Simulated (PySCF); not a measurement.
Magnetic shielding above rings: a mixed set.

NICS is the negative of the GIAO shielding at a point without a nucleus: at the ring centre (0) and 1 Å above and below it (1); zz is the component along the ring normal. Level: GIAO PBE0/pcSseg-1 (PySCF, non-relativistic, gas phase) on the GFN2-xTB geometries, one conformer each. Atom numbers follow the mapped SMILES.

Task: Order these rings by mean NICS(1)zz, lowest (most negative) first (ppm).
A. ring C2–C3–P4–C5–N6 in `[Cl:1][c:2]1[cH:3][p:4][cH:5][nH:6]1`
B. ring C4–C5–O6–C7–O9 in `[CH3:1]/[N:2]=[CH:3]\[c:4]1[cH:5][o:6][c:7](=[O:8])[o:9]1`
C. ring C6–C7–C8–O9–C10 in `[CH:1]#[C:2][c:3]1[cH:4][cH:5][c:6]2[cH:7][cH:8][o:9][c:10]2[cH:11]1`
D. ring C3–C4–P5–C6–C8 in `[CH3:1][O:2][c:3]1[cH:4][p-:5][c:6]([CH3:7])[cH:8]1` (charge -1)
E. ring P2–C3–C5 in `[O:1]=[P@@H:2]1[C:3]([F:4])=[C:5]1[C:6]([F:7])([F:8])[F:9]`
F. ring C4–C5–O6–C7 in `[CH2:1]=[CH:2][CH2:3][C@@H:4]1[CH2:5][O:6][C:7]1=[O:8]`

Result: A (-27.4), D (-25.7), C (-23.9), B (-10.1), E (-6.9), F (-1.1).

```tsv
SMILES	ring	NICS(0)	NICS(1)	NICS(1)zz	HOMA	rms pucker (Å)	ring atoms with four or more neighbours
Clc1cpc[nH]1	5-membered ring with N and P; formal bonds all aromatic	-13.5	-11.0	-27.4	0.84	0.00	0
COc1c[p-]c(C)c1	5-membered ring with P; formal bonds all aromatic	-12.9	-10.0	-25.7	0.82	0.00	0
C#Cc1ccc2ccoc2c1	5-membered ring with O; formal bonds all aromatic	-10.5	-9.9	-23.9	0.33	0.00	0
C/N=C\c1coc(=O)o1	5-membered ring with 2 O; bonds drawn aromatic by RDKit's count	-8.1	-4.9	-10.1	-0.28	0.00	0
O=[P@@H]1C(F)=C1C(F)(F)F	3-membered ring with P; formal bonds 1 double, 2 single	-19.8	-7.0	-6.9	–	0.00	1
C=CC[C@@H]1COC1=O	4-membered ring with O; formal bonds all single	-2.6	-1.7	-1.1	–	0.00	2
```

NICS(0) gives another order. The isotropic NICS(1) gives another order. Over the 4 rings with a HOMA value its correlation coefficient with NICS(1)zz is -0.95. HOMA uses Krygowski's 1993 parameters; it is left out where a ring has a four-coordinate atom, a triple bond, no multiple bond or a kind of bond without parameters. NICS(1) and NICS(1)zz are means over the two faces.

Timing: 6 timed runs behind this (PBE0/pcSseg-1 NMR shielding; inputs of 9 to 17 atoms) took 13 to 74 s of wall time each (median 27 s), on one thread of Arm Neoverse V2 or Intel Xeon Platinum 8488C (where recorded). Some hosts were shared, so the times are rough.
